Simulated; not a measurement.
Program: an electronic-structure code. Geometries: PBE0-D4/def2-TZVP. ΔE: electronic, gas phase. CCSD(T)/CBS adds triple-zeta CCSD(T) − MP2 to the extrapolated MP2 energy (def2 sets, frozen cores). This one scheme is used for every species. DFT in def2-TZVPP. def2 core potentials past Kr. For W outer-core shells are correlated without core-valence functions, which leaves a few kJ/mol of doubt a bond. Each species was taken in one conformer, which may not be the lowest.

`C[O][W]([NH2])(=[S])=[S]` + H–F → `C[O][W]([F])(=[S])=[S]` + NH₃  (ligand exchange at a W–N bond)

```
  level  ΔE (eV)
 r2SCAN    -0.58
LC-ωPBE    -0.55
```

Q: What does CCSD(T)/CBS give? (Best estimate.)

A: Computed: -0.37 eV. The listed levels differ from it by -0.21, -0.18 eV.

Largest T1 diagnostic among the species: 0.022, so the coupled-cluster value is less sure than usual.

From PBE to PBE0 (25 % exact exchange), in def2-TZVPP and without D4, ΔE moves by +0.08 eV. Leaving LDA and LC-ωPBE aside and taking each functional with its dispersion term where it has one, the values, not all of them listed here, spread over 0.24 eV, from B97M-V to PBE-QIDH. LDA lies +0.13 eV from PBE without D4.

CCSD(T)/CBS has its own doubt, a few kJ/mol and more with outer-core shells, so smaller differences from it don't rank the levels.

Wall times of runs on species here (2 to 11 atoms): PBE0-D4/def2-TZVPP single point (4 runs), 0.15 to 4.3 s each; CCSD(T)/def2-TZVPP single point (4 runs), 0.25 s to 10 min each. They ran on 2 to 8 threads of AMD EPYC 7R13 or Arm Neoverse V1 (where recorded). Some hosts were shared with other jobs. The program was a development build.
